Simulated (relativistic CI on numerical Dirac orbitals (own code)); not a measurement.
Level scheme of Fr63+

These numbers are calculated, not measured: Dirac-Coulomb-Breit CI, orbitals from a KLI potential per configuration, model QED, unscaled Slater integrals (own radial code, finite nucleus).

Configuration list (outside the closed core [Ne]): 3s²3p⁶3d⁶, 3s²3p⁵3d⁷, 3s²3p⁴3d⁸, 3s3p⁶3d⁷, 3p⁶3d⁸, 3s3p⁵3d⁸, 3s²3p⁶3d⁵4s, 3s²3p⁶3d⁵4p, 3s²3p⁴3d⁷4s, 3s²3p⁶3d⁵4d, 3s²3p⁵3d⁶4s, 3s²3p⁶3d⁵4f, 3s²3p⁶3d⁴4s², 3s3p⁶3d⁶4s, 3p⁶3d⁷4s, 3s²3p⁶3d⁵5s. Levels of other configurations are missing.

```tsv
No.	Configuration	Term	J	E (Ry)	%	Next component (%)	jj configuration (%)
41	3s²3p⁵3d⁷	³F°	4	44.2560	41	22 ⁵D°	3p3/2^3 3d5/2^3 (98)
42	3s²3p⁵3d⁷	³D°	3	44.3318	50	15 ¹F°	3p3/2^3 3d5/2^3 (98)
43	3s²3p⁶3d⁶	³P	0	45.2039	62	22 ¹S	3d5/2^6 (99)
44	3s²3p⁵3d⁷	³D°	3	45.4061	40	16 ⁵P°	3p3/2^3 3d5/2^3 (97)
45	3s²3p⁵3d⁷	¹P°	1	45.5057	29	26 ³D°	3p3/2^3 3d5/2^3 (99)
46	3s²3p⁵3d⁷	³P°	1	46.6178	34	27 ¹P°	3p3/2^3 3d5/2^3 (96)
47	3s²3p⁵3d⁷	⁵G°	5	51.2456	61	15 ⁵F°	3p3/2^3 3d3/2^3 3d5/2^4 (99)
48	3s²3p⁵3d⁷	³H°	6	51.6820	40	33 ⁵G°	3p3/2^3 3d3/2^3 3d5/2^4 (98)
49	3s²3p⁵3d⁷	⁵F°	4	52.1189	30	18 ³G°	3p3/2^3 3d3/2^3 3d5/2^4 (99)
50	3s²3p⁵3d⁷	⁵D°	3	52.5225	20	20 ³F°	3p3/2^3 3d3/2^3 3d5/2^4 (99)
51	3s²3p⁵3d⁷	³D°	2	52.5277	39	21 ⁵D°	3p3/2^3 3d3/2^3 3d5/2^4 (99)
52	3s²3p⁵3d⁷	⁵D°	4	52.8067	42	29 ³G°	3p3/2^3 3d3/2^3 3d5/2^4 (99)
53	3s²3p⁵3d⁷	³P°	1	52.8652	57	20 ⁵D°	3p3/2^3 3d3/2^3 3d5/2^4 (99)
54	3s²3p⁵3d⁷	³I°	7	52.9829	100		3p3/2^3 3d3/2^3 3d5/2^4 (100)
55	3s²3p⁵3d⁷	⁵S°	2	53.3198	25	22 ³F°	3p3/2^3 3d3/2^3 3d5/2^4 (99)
56	3s²3p⁵3d⁷	³F°	4	53.5924	31	16 ⁵F°	3p3/2^3 3d3/2^3 3d5/2^4 (98)
57	3s²3p⁵3d⁷	³H°	5	53.6626	43	34 ³G°	3p3/2^3 3d3/2^3 3d5/2^4 (99)
58	3s²3p⁵3d⁷	⁵D°	3	53.8854	23	22 ³D°	3p3/2^3 3d3/2^3 3d5/2^4 (98)
59	3s²3p⁵3d⁷	³D°	3	53.9691	37	30 ³F°	3p3/2^3 3d3/2^3 3d5/2^4 (98)
60	3s²3p⁵3d⁷	³G°	5	54.0919	48	32 ¹H°	3p3/2^3 3d3/2^3 3d5/2^4 (99)
61	3s²3p⁵3d⁷	¹G°	4	54.1887	44	29 ³G°	3p3/2^3 3d3/2^3 3d5/2^4 (98)
62	3s²3p⁵3d⁷	³H°	6	54.3797	63	33 ¹I°	3p3/2^3 3d3/2^3 3d5/2^4 (99)
63	3s²3p⁵3d⁷	³F°	2	54.7560	39	19 ³D°	3p3/2^3 3d3/2^3 3d5/2^4 (98)
64	3s²3p⁵3d⁷	³D°	1	54.8903	52	18 ¹P°	3p3/2^3 3d3/2^3 3d5/2^4 (97)
65	3s²3p⁵3d⁷	³D°	2	55.6286	46	17 ³F°	3p3/2^3 3d3/2^3 3d5/2^4 (98)
66	3s²3p⁵3d⁷	³P°	0	55.7566	54	44 ⁵D°	3p3/2^3 3d3/2^3 3d5/2^4 (97)
67	3s²3p⁵3d⁷	³G°	3	55.9499	28	21 ³D°	3p3/2^3 3d3/2^3 3d5/2^4 (97)
68	3s²3p⁵3d⁷	⁵D°	2	56.0187	25	20 ³P°	3p3/2^3 3d3/2^3 3d5/2^4 (97)
69	3s²3p⁵3d⁷	³F°	3	56.2481	36	21 ³G°	3p3/2^3 3d3/2^3 3d5/2^4 (97)
70	3s²3p⁵3d⁷	³G°	5	56.4731	44	29 ¹H°	3p3/2^3 3d3/2^3 3d5/2^4 (98)
71	3s²3p⁵3d⁷	³F°	4	56.5961	49	22 ³G°	3p3/2^3 3d3/2^3 3d5/2^4 (99)
72	3s²3p⁵3d⁷	³P°	1	56.8021	37	29 ³D°	3p3/2^3 3d3/2^3 3d5/2^4 (97)
73	3s²3p⁵3d⁷	³D°	2	57.0884	41	18 ¹D°	3p3/2^3 3d3/2^3 3d5/2^4 (98)
74	3s²3p⁵3d⁷	¹G°	4	57.1666	47	38 ³G°	3p3/2^3 3d3/2^3 3d5/2^4 (98)
75	3s²3p⁵3d⁷	¹F°	3	57.3242	45	21 ³G°	3p3/2^3 3d3/2^3 3d5/2^4 (98)
76	3s²3p⁵3d⁷	³D°	1	57.4643	55	16 ³P°	3p3/2^3 3d3/2^3 3d5/2^4 (98)
77	3s²3p⁵3d⁷	³P°	0	57.5124	93	6 ¹S°	3p3/2^3 3d3/2^3 3d5/2^4 (99)
78	3s²3p⁵3d⁷	³F°	3	57.6851	44	29 ¹F°	3p3/2^3 3d3/2^3 3d5/2^4 (98)
79	3s²3p⁵3d⁷	³D°	1	57.7360	33	32 ³P°	3p3/2^3 3d3/2^3 3d5/2^4 (96)
80	3s²3p⁵3d⁷	³D°	2	58.0581	43	26 ³F°	3p3/2^3 3d3/2^3 3d5/2^4 (98)
81	3s²3p⁵3d⁷	⁵G°	4	63.3955	30	28 ³F°	3p3/2^3 3d3/2^2 3d5/2^5 (99)
82	3s²3p⁵3d⁷	³D°	3	63.8678	29	23 ⁵F°	3p3/2^3 3d3/2^2 3d5/2^5 (99)
83	3s²3p⁵3d⁷	³P°	2	64.0790	24	21 ⁵P°	3p3/2^3 3d3/2^2 3d5/2^5 (99)
84	3s²3p⁵3d⁷	³I°	6	64.5992	35	34 ³H°	3p3/2^3 3d3/2^2 3d5/2^5 (99)
85	3s²3p⁵3d⁷	⁵D°	1	64.6489	39	28 ³D°	3p3/2^3 3d3/2^2 3d5/2^5 (98)
86	3s²3p⁵3d⁷	³G°	5	64.8463	43	33 ³H°	3p3/2^3 3d3/2^2 3d5/2^5 (98)
87	3s²3p⁵3d⁷	³F°	2	65.2243	32	21 ³D°	3p3/2^3 3d3/2^2 3d5/2^5 (99)
88	3s²3p⁵3d⁷	³G°	3	65.3258	44	19 ³D°	3p3/2^3 3d3/2^2 3d5/2^5 (98)
89	3s²3p⁵3d⁷	³P°	0	65.3329	48	33 ⁵D°	3p3/2^3 3d3/2^2 3d5/2^5 (96)
90	3s²3p⁵3d⁷	¹G°	4	65.4311	33	30 ³H°	3p3/2^3 3d3/2^2 3d5/2^5 (99)
91	3s²3p⁵3d⁷	³S°	1	66.3195	25	25 ³P°	3p3/2^3 3d3/2^2 3d5/2^5 (97)
92	3s²3p⁵3d⁷	³D°	2	66.5941	23	17 ⁵D°	3p3/2^3 3d3/2^2 3d5/2^5 (97)
93	3s²3p⁵3d⁷	³G°	4	66.6150	43	23 ³F°	3p3/2^3 3d3/2^2 3d5/2^5 (99)
94	3s²3p⁵3d⁷	³G°	3	66.9021	33	20 ³D°	3p3/2^3 3d3/2^2 3d5/2^5 (96)
95	3s²3p⁵3d⁷	¹H°	5	67.0257	36	29 ³G°	3p3/2^3 3d3/2^2 3d5/2^5 (98)
96	3s²3p⁵3d⁷	³D°	2	67.1126	26	24 ³F°	3p3/2^3 3d3/2^2 3d5/2^5 (97)
97	3s²3p⁵3d⁷	³F°	4	67.5093	64	15 ³G°	3p3/2^3 3d3/2^2 3d5/2^5 (98)
98	3s²3p⁵3d⁷	³G°	3	67.6851	38	24 ¹F°	3p3/2^3 3d3/2^2 3d5/2^5 (98)
99	3s²3p⁵3d⁷	³D°	1	67.7941	52	16 ¹P°	3p3/2^3 3d3/2^2 3d5/2^5 (97)
100	3s²3p⁵3d⁷	¹D°	2	68.8287	37	30 ³F°	3p3/2^3 3d3/2^2 3d5/2^5 (97)
101	3s²3p⁵3d⁷	³D°	3	69.4169	45	25 ¹F°	3p3/2^3 3d3/2^2 3d5/2^5 (98)
102	3s²3p⁵3d⁷	¹P°	1	70.6993	37	27 ³D°	3p3/2^3 3d3/2^2 3d5/2^5 (98)
103	3s²3p⁵3d⁷	³P°	0	76.0567	58	34 ⁵D°	3p3/2^3 3d3/2 3d5/2^6 (99)
104	3s²3p⁵3d⁷	³F°	3	77.4613	29	20 ¹F°	3p3/2^3 3d3/2 3d5/2^6 (97)
105	3s²3p⁵3d⁷	³P°	1	77.5633	28	26 ³D°	3p3/2^3 3d3/2 3d5/2^6 (97)
106	3s²3p⁵3d⁷	³D°	2	77.8830	30	18 ³F°	3p3/2^3 3d3/2 3d5/2^6 (97)
107	3s²3p⁴3d⁸	⁵G	6	83.0975	58	37 ³H	3p3/2^2 3d5/2^4 (99)
108	3s²3p⁴3d⁸	³F	4	83.9054	48	25 ⁵D	3p3/2^2 3d5/2^4 (99)
109	3s²3p⁴3d⁸	³D	2	84.6207	33	32 ³P	3p3/2^2 3d5/2^4 (99)
110	3s²3p⁴3d⁸	³G	5	85.1176	49	36 ⁵F	3p3/2^2 3d5/2^4 (98)
```

Energies count from the lowest computed level; ° marks odd parity. Filled j subshells are mostly left out of the jj labels.

The mean weight of the leading LS term, summed over parents, in these 70 levels is 42 %, and that of the leading jj configuration (from the same eigenvectors) 98 %, so jj coupling describes them better and the LS labels are nominal.

At this charge energies of transitions that change n are usually good to better than 1 %, and those within a shell (Δn = 0) to a few per cent.

LS names give the leading component of a level, which can be under half, so a name can repeat, a term be missing and a line seem to break the LS rules.

Timing: the run behind this needed 1.7 s (wall time) on one thread (processor not recorded).
